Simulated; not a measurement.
The mean radii <r> (bohr) of the occupied orbitals of an atom or ion are listed with their occupations. Calculated with a radial shooting solver on a logarithmic mesh with Libxc functionals: non-relativistic Kohn-Sham, PBE, spin-polarised, spherical densities, point nucleus.

orbital  occ.      <r>
1s up       1  0.01464
1s down     1  0.01464
2s up       1  0.05943
2s down     1  0.05951
2p up       2  0.04984

Name the element and its charge. Open shells, if any, are filled with parallel spins first.

Answer. Z = 103, lawrencium, charge +97: Lr97+ in [He] 2s2 2p2. The 1s radius gives Z: for a bare nucleus <r> = 1.5/Z, 0.01456 bohr for Z = 103, and screening makes it slightly larger (0.01464 here). The occupations add up to 6, and the charge is Z minus that.

Timing: the calculation behind this took 0.04 s of wall time on one thread (processor not recorded).
